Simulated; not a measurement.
Molecule: C₃H₄NSSi, net charge 0, doublet state. It need not be the lowest isomer of its formula. SMILES: [SiH3]c1nc[c]s1
Coordinates optimised at B3LYP-D3(BJ)/def2-TZVP:
```
C
N 1 1.3119
C 2 1.3746 1 113.11
C 3 1.3541 2 112.09 1 0.00
H 3 1.0782 4 127.45 2 -180.00
S 4 1.6992 3 113.81 5 -180.00
Si 1 1.8722 2 123.86 3 180.00
H 7 1.4784 1 109.82 2 60.46
H 7 1.4784 8 109.86 1 120.90
H 7 1.4803 8 109.96 9 121.15
```
Charge 0, spin multiplicity 2.

Atomisation energy built up term by term with the program (kcal/mol; UHF references for open shells; valence terms freeze the core; atomic spin-orbit terms are left out). CBS marks a two-point X^-3 extrapolation of the correlation energy; Hartree-Fock from the larger set.

The UHF reference is spin-contaminated (<S^2> 0.42 over the pure value in the largest basis). 

```csv
term,basis,kcal/mol
Hartree-Fock,cc-pV(Q+d)Z,632.96
CCSD correlation,"CBS(cc-pV(T+d)Z,cc-pV(Q+d)Z)",?
(T),"CBS(cc-pV(T+d)Z,cc-pV(Q+d)Z)",?
core correlation,cc-pwCVTZ,3.88
scalar relativity (X2C),cc-pVTZ-DK against cc-pVTZ,-1.62
sum: De,,?
```

What belongs in the gaps?


- CCSD correlation, kcal/mol: 262.72
- (T), kcal/mol: 26.74
- sum: De, kcal/mol: 924.7
